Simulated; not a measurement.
Results of a calculation; reference values are marked as such.
Question: These are the eigenvalues of the occupied orbitals of an atom or ion with whole-number occupations (hartree). Level of theory: Dirac Kohn-Sham, PBE, spin-unpolarised, spherical densities, point nucleus (a radial shooting solver on a logarithmic mesh with Libxc functionals).

| orbital | eigenvalue |
|---|---|
| 1s1/2 | -5453.209 |
| 2s1/2 | -1119.394 |
| 2p1/2 | -1084.473 |
| 2p3/2 | -857.5640 |
| 3s1/2 | -347.1363 |
| 3p1/2 | -331.5448 |
| 3p3/2 | -277.4595 |
| 3d3/2 | -254.2476 |
| 3d5/2 | -243.9307 |
| 4s1/2 | -143.7500 |
| 4p1/2 | -136.6128 |
| 4p3/2 | -120.3845 |
| 4d3/2 | -109.6108 |
| 4d5/2 | -106.5962 |
| 4f5/2 | -93.07434 |
| 4f7/2 | -92.15843 |

Which element is it, and in what charge state? The configuration may be excited. Open shells, if any, fill j = l - 1/2 first.

Answer: Z = 101, mendelevium, charge +48: Md48+ in [Kr] 4d10 4f7. The list shows which subshells hold electrons but not how many an open one holds; the 1s level, -5453.2 hartree, gives Z - s = 104.4 by -(Z - s)^2/2, which with screening and relativity narrows Z to a few neighbours, and the depths of the outer levels then fix element, charge and occupations together.

Timing: the calculation behind this took 0.15 s (wall time) on one thread (processor not recorded).
